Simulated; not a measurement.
Values are calculated unless marked as measured or tabulated.
The scandium ion Sc2+, configuration [Ar] 4s1 (not the ground configuration). Level of theory: scalar-relativistic Kohn-Sham, r2SCAN, spin-polarised, spherical densities, finite nucleus; open shells are filled with parallel spins first; meta-GGA in the generalised Kohn-Sham scheme; Fermi nuclear charge, rms radius 3.5459 fm (a radial shooting solver on a logarithmic mesh with Libxc functionals).

Unscreened Slater integrals over Kohn-Sham orbitals (cm^-1). They are taken over the spin-up orbitals.

integral,value
"F0(4s,4s)",66625
"F0(4s,3p)",83818
"G1(4s,3p)",6342.8
"F0(4s,3s)",84457
"G0(4s,3s)",4428.2
"F0(4s,2p)",91324
"G1(4s,2p)",2334.4
"F0(3p,3p)",174050
"F2(3p,3p)",87900
"F0(3p,3s)",179970
"G1(3p,3s)",120060
"F0(3p,2p)",236150
"F2(3p,2p)",44937
"G0(3p,2p)",17706
"G2(3p,2p)",18221
"F0(3s,3s)",186580
"F0(3s,2p)",247530
"G1(3s,2p)",19782
"F0(2p,2p)",653380
"F2(2p,2p)",306050

Time and hardware: the calculation behind this needed 0.12 s of wall time on one thread of Arm Neoverse V2. The host was shared with other jobs.
